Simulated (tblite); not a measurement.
Record of a relaxation.

Compound: C5H10BFS2.
Atom-mapped SMILES: `[F:1][CH:2]1[CH2:3][S:4][CH2:5][BH:6][CH2:7][S:8][CH2:9]1` (hydrogens: H10 on C2; H11, H12 on C3; H13, H14 on C5; H15 on B6; H16, H17 on C7; H18, H19 on C9)

Computed with GFN2-xTB (tblite), gas phase: L-BFGS steps from a force-field or distance-geometry start until the largest atomic force falls under 0.01 eV/Å. 11 of its 185 geometries are shown.

Step 0: E = -766.2662 eV, largest atomic force 3.685 eV/Å
```
atom  x, y, z in Å  |  force x, y, z in eV/Å
F1     -2.647    0.616   -1.355   -0.404   0.102  -0.308
C2     -2.044    0.591   -0.113   -0.836   0.120   0.289
C3     -1.755   -0.848    0.204   -1.332  -1.409  -0.432
S4     -0.210   -1.191    0.999   -0.267  -3.315   1.587
C5      1.113   -1.710   -0.119    0.619   0.084  -1.702
B6      2.255   -0.600   -0.103    0.480  -0.206   2.708
C7      2.090    0.961    0.248    0.088  -1.181  -0.540
S8      0.444    1.265    0.996    1.019   3.320   0.991
C9     -0.845    1.476   -0.225    0.012   1.685  -1.478
H10    -2.794    1.022    0.592    0.403  -0.258  -0.277
H11    -1.843   -1.483   -0.708    0.161   0.501   0.366
H12    -2.562   -1.229    0.896    0.940   0.210  -0.422
H13     1.545   -2.665    0.255   -0.716   0.610  -0.118
H14     0.747   -1.894   -1.142   -0.349  -0.094   0.390
H15     3.145   -1.012    0.585    0.415  -0.026  -1.034
H16     2.230    1.547   -0.649   -0.087   0.623   0.033
H17     2.846    1.237    1.031   -0.984   0.054  -0.745
H18    -0.491    1.398   -1.280    0.236  -0.071   0.738
H19    -1.233    2.530   -0.120    0.601  -0.747  -0.047
```

Step 18: E = -768.1021 eV, largest atomic force 0.241 eV/Å
```
atom  x, y, z in Å  |  force x, y, z in eV/Å
F1     -2.688    0.643   -1.226   -0.185  -0.032   0.014
C2     -1.916    0.556   -0.072   -0.075   0.068  -0.006
C3     -1.711   -0.937    0.173    0.021  -0.045  -0.032
S4     -0.328   -1.504    1.199    0.048   0.051   0.125
C5      1.041   -1.668   -0.033    0.036   0.020   0.028
B6      2.187   -0.627    0.224   -0.069   0.010   0.064
C7      1.934    0.912    0.378    0.078   0.048  -0.049
S8      0.402    1.651    1.082    0.177  -0.105   0.043
C9     -0.755    1.506   -0.307    0.082   0.033  -0.024
H10    -2.521    0.977    0.734   -0.125   0.008   0.140
H11    -1.647   -1.456   -0.780    0.017  -0.027  -0.146
H12    -2.593   -1.290    0.702   -0.085  -0.157  -0.015
H13     1.387   -2.698    0.050   -0.091  -0.028  -0.031
H14     0.572   -1.548   -1.009    0.033  -0.030   0.007
H15     3.311   -0.964    0.217   -0.069  -0.043  -0.034
H16     2.007    1.297   -0.645    0.060   0.192   0.038
H17     2.725    1.393    0.951    0.009   0.082   0.022
H18    -0.206    1.278   -1.214    0.087  -0.209  -0.082
H19    -1.212    2.487   -0.429    0.051   0.166  -0.058
```

Step 37: E = -768.2544 eV, largest atomic force 0.229 eV/Å
```
atom  x, y, z in Å  |  force x, y, z in eV/Å
F1     -2.903    0.775   -0.981   -0.103  -0.002   0.069
C2     -1.964    0.558    0.021    0.049   0.001   0.010
C3     -1.760   -0.948    0.101   -0.008  -0.013  -0.017
S4     -0.426   -1.468    1.225    0.113  -0.016  -0.198
C5      1.000   -1.591    0.038   -0.056   0.017   0.072
B6      2.175   -0.565    0.215    0.002   0.040  -0.063
C7      1.994    0.988    0.374   -0.104  -0.024   0.071
S8      0.407    1.658    1.033    0.061   0.033  -0.027
C9     -0.729    1.359   -0.365    0.058   0.032   0.002
H10    -2.398    0.949    0.948   -0.001   0.024   0.020
H11    -1.552   -1.327   -0.899    0.024  -0.081  -0.027
H12    -2.672   -1.418    0.463   -0.043  -0.007   0.067
H13     1.331   -2.627    0.093   -0.034  -0.029   0.039
H14     0.562   -1.445   -0.951    0.001  -0.085  -0.003
H15     3.274   -0.954    0.093   -0.001   0.013  -0.005
H16     2.153    1.476   -0.597    0.032  -0.021   0.141
H17     2.745    1.397    1.054   -0.063   0.048  -0.043
H18    -0.175    0.858   -1.155    0.019   0.035  -0.064
H19    -1.072    2.333   -0.718    0.051   0.035  -0.043
```

Step 55: E = -768.2945 eV, largest atomic force 0.068 eV/Å
```
atom  x, y, z in Å  |  force x, y, z in eV/Å
F1     -3.009    0.857   -0.801   -0.029  -0.011  -0.017
C2     -1.947    0.570    0.043    0.005   0.006  -0.003
C3     -1.780   -0.943    0.063    0.009   0.019   0.018
S4     -0.441   -1.494    1.165    0.032  -0.025  -0.054
C5      1.008   -1.613    0.020   -0.020  -0.006   0.024
B6      2.142   -0.535    0.177   -0.025   0.011  -0.021
C7      1.965    1.005    0.420    0.033   0.005   0.003
S8      0.376    1.739    0.959    0.021   0.013   0.014
C9     -0.727    1.344   -0.441    0.005   0.010  -0.003
H10    -2.237    0.934    1.037   -0.029   0.002  -0.013
H11    -1.605   -1.321   -0.946    0.014   0.001   0.042
H12    -2.693   -1.393    0.457    0.012  -0.008  -0.024
H13     1.394   -2.621    0.180   -0.012  -0.014   0.026
H14     0.601   -1.603   -0.993   -0.021   0.006   0.026
H15     3.247   -0.894    0.019    0.008   0.022  -0.036
H16     2.256    1.537   -0.493    0.000  -0.004  -0.009
H17     2.662    1.356    1.183    0.010  -0.025   0.040
H18    -0.160    0.794   -1.189    0.004  -0.006  -0.013
H19    -1.063    2.290   -0.868   -0.016   0.005  -0.001
```

Step 74: E = -768.3222 eV, largest atomic force 0.139 eV/Å
```
atom  x, y, z in Å  |  force x, y, z in eV/Å
F1     -3.002    0.799   -0.864    0.008   0.014   0.011
C2     -1.952    0.584    0.021   -0.017   0.028  -0.022
C3     -1.741   -0.921    0.091   -0.005   0.034  -0.034
S4     -0.412   -1.412    1.232   -0.067  -0.050  -0.034
C5      1.009   -1.636    0.075   -0.027  -0.020   0.045
B6      2.090   -0.501   -0.021   -0.110  -0.024  -0.045
C7      1.969    0.985    0.460    0.134   0.025  -0.028
S8      0.378    1.782    0.906   -0.003  -0.022   0.068
C9     -0.748    1.379   -0.474    0.000   0.002   0.010
H10    -2.287    0.977    0.990    0.028  -0.010  -0.025
H11    -1.509   -1.304   -0.903   -0.010  -0.035  -0.004
H12    -2.661   -1.390    0.444    0.059  -0.005   0.037
H13     1.471   -2.568    0.416    0.032   0.068  -0.008
H14     0.582   -1.871   -0.905    0.032   0.023   0.064
H15     3.110   -0.799   -0.521   -0.019   0.030   0.013
H16     2.474    1.658   -0.243   -0.070  -0.010   0.081
H17     2.525    1.071    1.403   -0.014  -0.024  -0.114
H18    -0.197    0.842   -1.245    0.016   0.047   0.017
H19    -1.109    2.332   -0.869    0.033  -0.070  -0.033
```

Step 92: E = -768.3591 eV, largest atomic force 0.067 eV/Å
```
atom  x, y, z in Å  |  force x, y, z in eV/Å
F1     -2.937    0.799   -0.934    0.044   0.047   0.017
C2     -1.915    0.584   -0.018   -0.020   0.041  -0.005
C3     -1.733   -0.924    0.080   -0.007   0.053  -0.037
S4     -0.450   -1.427    1.260    0.024  -0.010  -0.013
C5      0.993   -1.619    0.135    0.034  -0.010  -0.040
B6      1.942   -0.421   -0.218   -0.032   0.013   0.053
C7      1.970    0.974    0.496   -0.011   0.014  -0.013
S8      0.384    1.769    0.963   -0.057  -0.025  -0.007
C9     -0.692    1.380   -0.464   -0.020  -0.038   0.004
H10    -2.271    0.982    0.940   -0.036   0.031   0.011
H11    -1.503   -1.342   -0.900    0.054  -0.002  -0.008
H12    -2.670   -1.359    0.431    0.025  -0.024   0.026
H13     1.624   -2.346    0.656    0.007  -0.020   0.032
H14     0.624   -2.143   -0.749   -0.007  -0.028  -0.005
H15     2.768   -0.636   -1.022   -0.023  -0.013  -0.021
H16     2.547    1.729   -0.041   -0.006  -0.032   0.032
H17     2.450    0.826    1.468    0.055   0.024  -0.020
H18    -0.107    0.852   -1.214    0.003  -0.007   0.006
H19    -1.033    2.332   -0.875   -0.028  -0.013  -0.011
```

Step 110: E = -768.3673 eV, largest atomic force 0.030 eV/Å
```
atom  x, y, z in Å  |  force x, y, z in eV/Å
F1     -2.902    0.815   -0.978    0.012  -0.001   0.009
C2     -1.912    0.595   -0.029   -0.011  -0.007   0.011
C3     -1.717   -0.912    0.067   -0.008  -0.003   0.006
S4     -0.452   -1.424    1.267   -0.013  -0.007  -0.008
C5      1.005   -1.637    0.163   -0.009   0.023  -0.005
B6      1.881   -0.409   -0.266   -0.004   0.010  -0.009
C7      1.965    0.956    0.505    0.005   0.007   0.004
S8      0.380    1.734    1.009    0.021  -0.009  -0.001
C9     -0.676    1.384   -0.442   -0.013   0.003  -0.004
H10    -2.305    0.992    0.916    0.012   0.007  -0.001
H11    -1.460   -1.321   -0.911    0.017   0.010   0.021
H12    -2.650   -1.364    0.406   -0.003  -0.008  -0.029
H13     1.665   -2.283    0.751    0.008  -0.006   0.000
H14     0.664   -2.247   -0.677    0.010  -0.018   0.013
H15     2.588   -0.565   -1.190    0.001  -0.022   0.004
H16     2.530    1.724   -0.024   -0.008  -0.011   0.011
H17     2.467    0.783    1.461    0.000   0.012  -0.009
H18    -0.083    0.849   -1.181   -0.004   0.013  -0.014
H19    -0.998    2.341   -0.856   -0.013   0.007   0.001
```

Step 129: E = -768.3863 eV, largest atomic force 0.099 eV/Å
```
atom  x, y, z in Å  |  force x, y, z in eV/Å
F1     -2.895    0.883   -0.944   -0.016  -0.001  -0.025
C2     -1.889    0.611   -0.026   -0.007  -0.007  -0.004
C3     -1.582   -0.879   -0.121   -0.001  -0.024   0.012
S4     -0.551   -1.468    1.265    0.006  -0.004  -0.040
C5      1.046   -1.752    0.398    0.042  -0.056  -0.021
B6      1.721   -0.525   -0.320    0.047  -0.066  -0.025
C7      1.933    0.873    0.367    0.023   0.018   0.002
S8      0.432    1.663    1.076    0.004   0.026  -0.038
C9     -0.726    1.545   -0.331   -0.014  -0.006  -0.007
H10    -2.309    0.848    0.961    0.018  -0.018  -0.011
H11    -1.081   -1.126   -1.057    0.006   0.047   0.033
H12    -2.524   -1.429   -0.070    0.015   0.032   0.018
H13     1.702   -2.087    1.210   -0.070   0.027  -0.064
H14     0.882   -2.613   -0.257    0.026   0.063   0.064
H15     2.160   -0.689   -1.401   -0.050   0.013   0.068
H16     2.395    1.617   -0.284   -0.023  -0.002   0.032
H17     2.575    0.768    1.247   -0.014  -0.018  -0.033
H18    -0.174    1.222   -1.213    0.005   0.000   0.020
H19    -1.126    2.546   -0.506    0.004  -0.023   0.021
```

Step 147: E = -768.3919 eV, largest atomic force 0.048 eV/Å
```
atom  x, y, z in Å  |  force x, y, z in eV/Å
F1     -2.861    0.917   -0.963    0.002  -0.006   0.020
C2     -1.873    0.616   -0.034    0.000  -0.026  -0.006
C3     -1.500   -0.849   -0.225    0.003  -0.004   0.006
S4     -0.600   -1.520    1.216   -0.022  -0.002  -0.004
C5      1.084   -1.798    0.527    0.023  -0.013   0.002
B6      1.631   -0.603   -0.338    0.010  -0.023  -0.024
C7      1.905    0.819    0.273   -0.020  -0.008   0.008
S8      0.473    1.615    1.114   -0.010  -0.017  -0.024
C9     -0.745    1.619   -0.242   -0.015  -0.032  -0.005
H10    -2.329    0.761    0.955    0.008  -0.012  -0.020
H11    -0.892   -1.000   -1.117   -0.019   0.023   0.021
H12    -2.421   -1.427   -0.318    0.003   0.020   0.000
H13     1.677   -1.940    1.433   -0.004  -0.005  -0.025
H14     1.046   -2.753   -0.002   -0.005   0.034   0.026
H15     1.887   -0.787   -1.469   -0.032   0.002   0.008
H16     2.274    1.552   -0.445    0.032   0.015  -0.001
H17     2.638    0.746    1.078    0.028   0.022   0.032
H18    -0.223    1.423   -1.177    0.018   0.023  -0.017
H19    -1.180    2.619   -0.275    0.000   0.006   0.002
```

Step 166: E = -768.4041 eV, largest atomic force 0.045 eV/Å
```
atom  x, y, z in Å  |  force x, y, z in eV/Å
F1     -2.861    0.931   -0.924   -0.021   0.013  -0.012
C2     -1.844    0.601   -0.037   -0.024  -0.002  -0.005
C3     -1.524   -0.873   -0.249    0.012  -0.015   0.007
S4     -0.611   -1.589    1.159   -0.031   0.003   0.026
C5      1.116   -1.774    0.537    0.034  -0.029   0.005
B6      1.550   -0.549   -0.346    0.001   0.012   0.012
C7      1.979    0.812    0.309    0.003  -0.008   0.015
S8      0.505    1.600    1.088    0.001   0.015  -0.006
C9     -0.706    1.585   -0.277   -0.003  -0.014   0.011
H10    -2.258    0.749    0.968   -0.013   0.005   0.015
H11    -0.969   -1.036   -1.170    0.013  -0.024   0.018
H12    -2.468   -1.420   -0.297    0.008   0.027  -0.024
H13     1.675   -1.865    1.469    0.022   0.005  -0.013
H14     1.151   -2.734    0.021   -0.004  -0.006  -0.011
H15     1.520   -0.642   -1.515   -0.013  -0.002  -0.028
H16     2.404    1.550   -0.371    0.005  -0.002   0.007
H17     2.655    0.698    1.157   -0.001   0.003  -0.006
H18    -0.189    1.376   -1.211    0.013   0.013   0.004
H19    -1.134    2.589   -0.320   -0.003   0.006  -0.015
```

Step 184: E = -768.4077 eV, largest atomic force 0.009 eV/Å
```
atom  x, y, z in Å  |  force x, y, z in eV/Å
F1     -2.860    0.898   -0.946    0.003   0.001   0.000
C2     -1.844    0.605   -0.045    0.001   0.001  -0.001
C3     -1.518   -0.875   -0.202    0.000   0.000   0.000
S4     -0.562   -1.533    1.206   -0.002  -0.002   0.008
C5      1.120   -1.788    0.488    0.003   0.001   0.001
B6      1.546   -0.525   -0.345   -0.004   0.006   0.005
C7      1.973    0.812    0.363    0.002  -0.005  -0.003
S8      0.490    1.661    1.061    0.003  -0.004  -0.003
C9     -0.707    1.584   -0.315    0.001   0.000  -0.002
H10    -2.263    0.789    0.954    0.001  -0.001   0.000
H11    -0.975   -1.072   -1.123   -0.002   0.001  -0.003
H12    -2.460   -1.427   -0.218    0.004   0.002  -0.001
H13     1.724   -1.955    1.379    0.001   0.001   0.001
H14     1.076   -2.720   -0.076   -0.003   0.001  -0.001
H15     1.506   -0.569   -1.517    0.003   0.000  -0.007
H16     2.468    1.538   -0.282   -0.001  -0.005   0.004
H17     2.590    0.663    1.249   -0.004   0.006   0.001
H18    -0.176    1.341   -1.233   -0.008   0.002  -0.002
H19    -1.138    2.583   -0.405    0.002  -0.006   0.002
```

**Question.** Summarise the path.

**Answer.** The energy falls by 49.38 kcal/mol from step 0 to step 184; nine tenths of that is first reached at step 28. It falls at every step. The largest force goes from 3.685 to 0.009 eV/Å. Among the bonds C3–S4 changes most, from 1.771 to 1.825 Å; the atoms move by 0.936 Å rms after alignment.

**Question.** Follow the three bonds and two angles with the largest change from start to end.

**Answer.** 
```tsv
step	E above end (kcal/mol)	largest force (eV/Å)	C3–S4 (Å)	S8–C9 (Å)	S4–C5 (Å)	C7–B6–H15 (°)	C5–B6–H15 (°)
0	49.38	3.685	1.771	1.788	1.808	106.5	107.4
8	12.94	0.630	1.805	1.811	1.830	116.3	116.7
16	7.73	0.435	1.822	1.816	1.833	116.2	119.4
24	5.52	0.269	1.820	1.831	1.836	116.7	119.9
32	4.09	0.155	1.816	1.825	1.843	118.4	118.4
40	3.21	0.146	1.820	1.830	1.856	115.9	117.8
48	2.72	0.100	1.818	1.827	1.855	115.1	117.4
56	2.60	0.079	1.821	1.825	1.852	115.4	117.0
64	2.43	0.081	1.820	1.827	1.849	114.0	117.8
72	2.07	0.118	1.817	1.829	1.847	114.3	117.2
80	1.68	0.097	1.817	1.830	1.843	116.0	116.3
88	1.28	0.106	1.818	1.828	1.841	117.4	115.8
96	1.01	0.060	1.817	1.828	1.841	118.3	116.2
104	0.95	0.038	1.818	1.828	1.841	118.3	116.1
112	0.92	0.044	1.819	1.827	1.840	118.0	116.8
120	0.72	0.087	1.822	1.825	1.841	117.7	117.1
128	0.51	0.068	1.823	1.825	1.839	118.4	117.8
136	0.43	0.039	1.824	1.824	1.840	118.4	118.4
144	0.39	0.033	1.825	1.823	1.840	118.4	118.7
152	0.29	0.066	1.826	1.821	1.846	119.3	119.7
160	0.17	0.059	1.824	1.826	1.849	119.4	120.1
168	0.07	0.039	1.824	1.825	1.846	119.4	119.4
176	0.03	0.037	1.825	1.824	1.848	119.3	119.3
184	0.00	0.009	1.825	1.825	1.846	119.4	119.3
```

What follows is the cost of the whole relaxation. On one thread, Arm Neoverse V2 (aarch64), no GPU, shared host, this took 1.4 s wall.
